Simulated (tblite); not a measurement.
Compound: C3H7F3N2Si.
Geometry (GFN2-xTB, Å), atoms numbered from 1 in this order:
```
atom  x, y, z in Å
N1    -2.0184    1.1108    0.2605
Si2   -1.1507   -0.0135   -0.7043
N3    -1.1112   -1.4510    0.2336
C4     0.7231    0.3700   -0.9960
C5     1.4172    0.5277    0.2932
F6     1.2525    1.7232    0.9034
C7     2.1111   -0.4053    0.9327
F8     2.6983   -0.2902    2.1224
F9     2.3221   -1.6222    0.4183
H10   -1.7698    1.1973    1.2335
H11   -2.2355    2.0170   -0.1188
H12   -1.7910   -0.0002   -2.0227
H13   -0.4865   -2.1975   -0.0238
H14   -1.9791   -1.8256    0.5789
H15    1.1918   -0.4278   -1.5642
H16    0.8185    1.2963   -1.5583
```

Calculated harmonic vibrations of the isolated species, GFN2-xTB (tblite), most abundant isotopes, no scaling. The method is semi-empirical: single wavenumbers can be off by several per cent or more. Modes of hydrogen on silicon can be 10 to 20 % off. One conformer, not necessarily the lowest.

Harmonic wavenumbers (cm⁻¹): 32.7, 42.4, 79.9, 147.6, 151.5, 174.6, 203.9, 216.5, 257.7, 282.5, 331.9, 391.9, 443.8, 466.9, 526.1, 529.8, 543.5, 624.1, 650.1, 697.6, 750.5, 783.5, 804.9, 815.3, 902.7, 954.3, 1025.5, 1156.4, 1185.3, 1202.3, 1239.7, 1451.8, 1507.3, 1512.3, 1784.3, 2227.0, 3017.8, 3039.8, 3473.2, 3483.4, 3515.9, 3519.5.

A = 2059, B = 878.3, C = 747.7 MHz; mass 156.033 u (most abundant isotopes); point group C1, symmetry number 1.

Question: Zero-point energy?

Answer: ½Σν̃ = 23074 cm⁻¹ = 65.97 kcal/mol.

Question: What is S at 350 K and 1 bar for an ideal gas of classical rigid rotors and harmonic oscillators?

Answer: Translation 41.87, rotation 30.33, vibration 43.86: S = 116.1 cal/(mol K).

Question: And Cp and H(350 K) − H(0)?

Answer: Cp = 48.11 cal/(mol K), of which vibrations give 40.16 (their classical limit is 42 R = 83.5); H(350 K) − H(0) = 10.50 kcal/mol without the zero-point energy, 7.72 from vibrations.

Question: Blend soft modes into free rotors: weight 1/[1 + (100 cm⁻¹/ν̃)⁴] for the oscillator and the rest for a rotor with moment μB/(μ + B), μ = h/(8π²ν), B = 10⁻⁴⁴ kg m². What vibrational entropy results?

Answer: 39.66 cal/(mol K) in place of 43.86, which changes −T·S at 350 K by +1.47 kcal/mol.

Question: What must be added to the electronic energy to get the Gibbs energy at 350 K and 1 bar?

Answer: ZPE + [H(350 K) − H(0)] − T·S = 65.97 + 10.50 − 40.62 = 35.85 kcal/mol.

Question: How do the functions run with temperature in this model?

Answer: 
| T (K) | S (cal/(mol K)) | Cp (cal/(mol K)) | H − H(0) (kcal/mol) | G − H(0) (kcal/mol) | ln q(vib) |
| --- | --- | --- | --- | --- | --- |
| 100 | 74.2 | 21.9 | 1.47 | -5.95 | 2.64 |
| 200 | 93.2 | 34.0 | 4.28 | -14.37 | 6.05 |
| 300 | 109.0 | 44.0 | 8.20 | -24.49 | 9.37 |
| 500 | 134.9 | 57.7 | 18.48 | -48.99 | 15.55 |
| 800 | 164.8 | 69.0 | 37.66 | -94.16 | 23.59 |
| 1000 | 180.7 | 73.7 | 51.95 | -128.75 | 28.26 |

q(vib) and H(0) count from the zero-point level.

Hindered rotation and anharmonicity are outside this model. Other conformers, if any are populated, would add a mixing term that is left out. The structure is chiral; the term R ln 2 for an equal mix with its mirror image is left out.

Hardware: Arm Neoverse N1, one thread, shared host with 64 logical CPUs at a one-minute load of 60. Cost: 0.99 s wall. This covers the Hessian and the dipole derivatives.
